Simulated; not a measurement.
The numbers below are computed, except where a source is named.
The copper ion Cu2+, 27 electrons, occupied as [Ar] 3d9.

Level of theory: scalar-relativistic Kohn-Sham, BLYP, spin-polarised, spherical densities, finite nucleus; open shells are filled with parallel spins first; Fermi nuclear charge, rms radius 3.8823 fm (a radial shooting solver on a logarithmic mesh with Libxc functionals).

Energy parts (hartree):
total: -1654.12145
kinetic: 1678.84238
electron-nucleus: -3957.48479
Hartree: 691.74977
exchange-correlation: -67.22882

Orbitals (lengths in bohr, moments of r in powers of bohr; <r^-3> diverges for s and p1/2):
orbital  occ.  eigenvalue (hartree)     <r^2>  <r^-3>      <r>
1s up       1             -326.3133  0.003656       -  0.05213
1s down     1             -326.3133  0.003656       -  0.05213
2s up       1             -40.01118   0.06531       -   0.2353
2s down     1             -39.98948   0.06527       -   0.2352
2p up       3             -34.67002   0.05229   706.3   0.2065
2p down     3             -34.65363   0.05225   706.8   0.2064
3s up       1              -5.16984    0.5819       -   0.7096
3s down     1              -5.12681    0.5832       -   0.7103
3p up       3              -3.60453    0.6543   90.81   0.7442
3p down     3              -3.56256    0.6568   90.44   0.7455
3d up       5              -1.10792     1.110   8.378   0.9197
3d down     4              -1.06986     1.141   8.266   0.9306

The highest occupied level is 3d down at -29.112 eV. Spin moment in Bohr magnetons: 1.

Timing: the run behind this took 0.23 s on one thread (processor not recorded).
